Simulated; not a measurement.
Am+, configuration [Rn] 5f7 7s1. All-electron calculation, scalar-relativistic Kohn-Sham, PBE, spin-polarised, spherical densities, finite nucleus; open shells are filled with parallel spins first (spin-orbit coupling, left out, can overturn this in heavy ions); Fermi nuclear charge, rms radius 5.9048 fm. Program: a radial shooting solver on a logarithmic mesh with Libxc functionals.

Radial electron density D(r) = 4 pi r^2 rho(r):

```
   r/bohr * D(r) (the largest magnitude, 185, reaches the edge; | marks zero)
 0.001888 |               *
   0.0026 |                      *
 0.003552 |                             *
 0.004891 |                                   *
 0.006736 |                                        *
 0.009276 |                                        *
  0.01267 |                                     *
  0.01745 |                                   *
  0.02403 |                                         *
   0.0331 |                                                    *
  0.04522 |                                                      *
  0.06227 |                                             *
  0.08575 |                                              *
   0.1181 |                                                     *
   0.1613 |                                       *
   0.2222 |                                  *
    0.306 |                                     *
   0.4214 |                    *
   0.5756 |            *
   0.7927 |          *
    1.092 |     *
    1.503 |  *
    2.054 | *
    2.828 *
    3.895 *
    5.364 *
    7.328 *
    10.09 *
```

D(r) has 4 maxima, at r = 0.00803, 0.0404, 0.113, 0.278 bohr, and minima at 0.0164, 0.0713, 0.199 bohr, inside which lie 1.82, 10.80, 30.13 electrons.

The run behind this needed 0.29 s of wall time on one thread (processor not recorded).
